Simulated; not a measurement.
Results of a calculation; reference values are marked as such.
Species: Pm. Configuration: [Xe] 4f5 6s2.

Code: a radial shooting solver on a logarithmic mesh with Libxc functionals. Model: scalar-relativistic Kohn-Sham, exchange-only PBE, spin-polarised, spherical densities, point nucleus; open shells are filled with parallel spins first (spin-orbit coupling, left out, can overturn this in heavy ions).

Energy parts (hartree):
part                   energy
total             -10017.3522
kinetic            10688.4880
electron-nucleus  -24365.0198
Hartree             3884.5789
exchange            -225.3993

Orbitals (lengths in bohr, moments of r in powers of bohr):
| orbital | occ. | eigenvalue (hartree) | <r^4> |
|---|---|---|---|
| 1s up | 1 | -1654.610 | 1.417e-06 |
| 1s down | 1 | -1654.610 | 1.417e-06 |
| 2s up | 1 | -268.9614 | 0.0002295 |
| 2s down | 1 | -268.9609 | 0.0002295 |
| 2p up | 3 | -240.1748 | 0.0001696 |
| 2p down | 3 | -240.1745 | 0.0001696 |
| 3s up | 1 | -58.61406 | 0.009096 |
| 3s down | 1 | -58.55949 | 0.009071 |
| 3p up | 3 | -49.57733 | 0.009513 |
| 3p down | 3 | -49.52300 | 0.009481 |
| 3d up | 5 | -37.19034 | 0.007731 |
| 3d down | 5 | -37.14850 | 0.007693 |
| 4s up | 1 | -11.66188 | 0.2293 |
| 4s down | 1 | -11.51444 | 0.2289 |
| 4p up | 3 | -8.69825 | 0.3015 |
| 4p down | 3 | -8.54988 | 0.3012 |
| 4d up | 5 | -4.51477 | 0.4952 |
| 4d down | 5 | -4.36527 | 0.4978 |
| 4f up | 5 | -0.08282 | 9.733 |
| 5s up | 1 | -1.53559 | 7.992 |
| 5s down | 1 | -1.43919 | 8.554 |
| 5p up | 3 | -0.82330 | 16.55 |
| 5p down | 3 | -0.75004 | 18.42 |
| 6s up | 1 | -0.11277 | 829.4 |
| 6s down | 1 | -0.10317 | 995.9 |

The highest occupied level is 4f up at -2.254 eV. The density falls to 0.001 e/bohr^3 at r = 5.31 bohr. For comparison, the ionisation energy in NIST's Atomic Spectra Database is 5.582 eV (measured). In exact Kohn-Sham theory the highest level is minus the ionisation energy, but local and semilocal functionals leave it too shallow, through self-interaction and a potential that decays too fast; potentials with the right tail come closer. Summed over all electrons, <r^2> = 89.63 bohr^2, which gives a Langevin (diamagnetic) susceptibility term of -71 x 10^-6 cm^3/mol.

Time and hardware: the calculation behind this took 0.37 s of wall time on one thread (processor not recorded).
